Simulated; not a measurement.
Br3+, 32 electrons, occupied as [Ar] 3d10 4s2 4p2.

Calculated with a radial shooting solver on a logarithmic mesh with Libxc functionals: Dirac Kohn-Sham, PBE, spin-unpolarised, spherical densities, finite nucleus; open shells fill j = l - 1/2 first; Fermi nuclear charge, rms radius 4.1629 fm.

Energy parts (eV):
total: -70860.055
kinetic: 72666.330
electron-nucleus: -169948.324
Hartree: 28900.453
exchange-correlation: -2478.514

Orbitals (lengths in bohr, moments of r in powers of bohr; r(max) is where P^2 peaks):
| orbital | occ. | eigenvalue (eV) | r(max) | <1/r> |
|---|---|---|---|---|
| 1s1/2 | 2 | -13352.33 | 0.02791 | 35.66 |
| 2s1/2 | 2 | -1770.833 | 0.1593 | 7.956 |
| 2p1/2 | 2 | -1598.551 | 0.1252 | 7.923 |
| 2p3/2 | 4 | -1551.038 | 0.1284 | 7.663 |
| 3s1/2 | 2 | -276.1836 | 0.4841 | 2.607 |
| 3p1/2 | 2 | -216.2523 | 0.4753 | 2.490 |
| 3p3/2 | 4 | -209.4069 | 0.4840 | 2.427 |
| 3d3/2 | 4 | -105.4523 | 0.4291 | 2.168 |
| 3d5/2 | 6 | -104.3610 | 0.4318 | 2.152 |
| 4s1/2 | 2 | -54.0623 | 1.371 | 0.8601 |
| 4p1/2 | 2 | -40.2610 | 1.524 | 0.7515 |
| 4p3/2 | 0 | -39.5316 | 1.548 | 0.7385 |

The highest occupied level is 4p1/2 at -40.261 eV. Summed over all electrons, <r^2> = 19.89 bohr^2, which gives a Langevin (diamagnetic) susceptibility term of -15.8 x 10^-6 cm^3/mol. The electron density at the nucleus is 4.439e+04 e/bohr^3. The density falls to 0.001 e/bohr^3 at r = 3.28 bohr. For comparison, the ionisation energy in NIST's Atomic Spectra Database is 47.78 eV (measured). In exact Kohn-Sham theory the highest level is minus the ionisation energy, but local and semilocal functionals leave it too shallow, through self-interaction and a potential that decays too fast; potentials with the right tail come closer.

Beside tabulated values, note that spin-unpolarised runs miss the spin-polarisation part of the exchange energy of open shells.

Run time: the run behind this took 0.13 s on one thread of Arm Neoverse N1. The host was shared, so the time is rough.
